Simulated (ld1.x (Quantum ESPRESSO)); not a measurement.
## nickel (Ni): PAW pseudisation with PBE, scalar-relativistic reference atom.

ld1.x (Quantum ESPRESSO) 7.5 input, shortened:

```
&input
   title='Ni', zed=28., rel=1, dft='PBE', iswitch=3,
   config='[Ar] 3d8 4s2 4p0'
 /
 &inputp
   pseudotype=3, lpaw=.true., tm=.true., lloc=-1, rcloc=1.30,
   nlcc=.true.,
   which_augfun='GAUSS', rmatch_augfun=0.90
 /
6
3S  1  0   2.00   0.00  1.00  1.15  0.0
4S  2  0   2.00   0.00  1.00  1.15  0.0
3P  2  1   6.00   0.00  1.35  1.75  0.0
4P  3  1   0.00   0.00  1.35  1.75  0.0
3D  3  2   8.00   0.00  0.95  1.20  0.0
3D  3  2   0.00  -0.20  0.95  1.20  0.0
 &test
   configts(1)='3s2 3p6 3d8 4s2 4p0'
 /
```

(1) Is the overlap operator S = 1 + Σ q|β⟩⟨β| positive definite (Bessel basis up to 400 Ry)?

## Answers

(1) No: its lowest eigenvalue is -0.275, in the s channel, so the generalised eigenproblem breaks down once the basis is large enough.

Its largest configuration-test error is -12 meV (3s2 3p6 3d7 4s0 4p0). 1 of 7 tests not solved or not reliable. Not counted: 3s2 3p6 3d8 4s0 4p1 (solver errors, printed error -3.3 eV).

The ghost test of this file was not conclusive. Its overlap operator is not positive definite in a basis up to 400 Ry (lowest eigenvalue s -0.27), so the file is unfit for use: the generalised eigenproblem breaks down once the basis is large enough, and its test numbers describe a broken file.

The calculation behind this took 2.6 s on one thread (processor not recorded).
